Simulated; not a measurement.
The numbers below are computed, except where a source is named.
Species: Np70+. Configuration: [Ar] 3d5. Level of theory: Dirac Kohn-Sham, PBE, spin-unpolarised, spherical densities, point nucleus; open shells are shared between the two j in proportion to 2j + 1 (a radial shooting solver on a logarithmic mesh with Libxc functionals).

Radial electron density D(r) = 4 pi r^2 rho(r):

r (bohr),D(r) (e/bohr)
0.001535,41.63
0.001731,47.85
0.001936,54.27
0.002183,61.80
0.002461,69.95
0.002753,78.06
0.003104,87.18
0.003472,95.94
0.003914,105.4
0.004413,114.6
0.004936,122.6
0.005566,130.3
0.006225,136.2
0.007019,140.9
0.007914,143.6
0.008852,144.0
0.009981,142.4
0.01116,139.3
0.01259,134.7
0.01408,130.2
0.01587,126.2
0.0179,124.4
0.02002,125.6
0.02257,130.5
0.02525,138.3
0.02846,148.9
0.03209,159.6
0.0359,167.0
0.04047,169.6
0.04527,165.3
0.05104,153.6
0.05709,138.0
0.06437,120.5
0.07258,106.9
0.08118,101.2
0.09153,102.7
0.1024,108.4
0.1154,113.3
0.1301,110.9
0.1456,99.52
0.1641,78.93
0.1836,56.29
0.207,33.92
0.2334,17.35
0.261,7.894
0.2943,2.801
0.3292,0.8725
0.3712,0.1973
0.4151,0.03851
0.4681,0.004985
0.5278,0.0004595

D(r) has 3 maxima, at r = 0.00857, 0.0398, 0.119 bohr, and minima at 0.0182, 0.0838 bohr, inside which lie 2.11, 11.07 electrons.

Run time: the run behind this took 0.09 s of wall time on one thread (processor not recorded).
